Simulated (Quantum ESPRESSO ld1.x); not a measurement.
All-electron atom: Ir3+ in [Kr] 4d10 4f14 5s2 5p5.5 5d6.5 (fractional occupations, a model configuration). All-electron calculation, scalar-relativistic Kohn-Sham, relativistic LDA (MacDonald-Vosko exchange, VWN5 correlation), spin-unpolarised, spherical densities, point nucleus. Program: ld1.x of Quantum ESPRESSO 7.5.

X-ray form factor f0, the Fourier transform of the density (f0(0) = 74):

| sin(theta)/lambda (1/angstrom) | f0 (electrons) |
|---|---|
| 0.05 | 73.316 |
| 0.1 | 71.383 |
| 0.15 | 68.509 |
| 0.2 | 65.078 |
| 0.25 | 61.435 |
| 0.3 | 57.829 |
| 0.4 | 51.229 |
| 0.5 | 45.635 |
| 0.6 | 40.907 |
| 0.8 | 33.246 |
| 1 | 27.274 |
| 1.25 | 21.817 |
| 1.5 | 18.252 |
| 2 | 14.325 |

The calculation behind this took 0.7 s of wall time on one thread (processor not recorded).
